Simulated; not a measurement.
Es3+, configuration [Rn] 5f10. Calculated with a radial shooting solver on a logarithmic mesh with Libxc functionals: Dirac Kohn-Sham, SOGGA, spin-unpolarised, spherical densities, finite nucleus; open shells fill j = l - 1/2 first; Fermi nuclear charge, rms radius 5.85 fm (estimated from 0.836 A^(1/3) + 0.57 fm).

X-ray form factor f0, the Fourier transform of the density (f0(0) = 96):

sin(theta)/lambda (1/angstrom)  f0 (electrons)
0.05                                    95.117
0.1                                     92.615
0.15                                    88.881
0.2                                     84.411
0.25                                    79.667
0.3                                     75.000
0.4                                     66.609
0.5                                     59.728
0.6                                     54.096
0.8                                     45.348
1                                       38.812
1.25                                    32.554
1.5                                     27.532
2                                       20.036

The run behind this took 0.19 s (wall time) on one thread (processor not recorded).
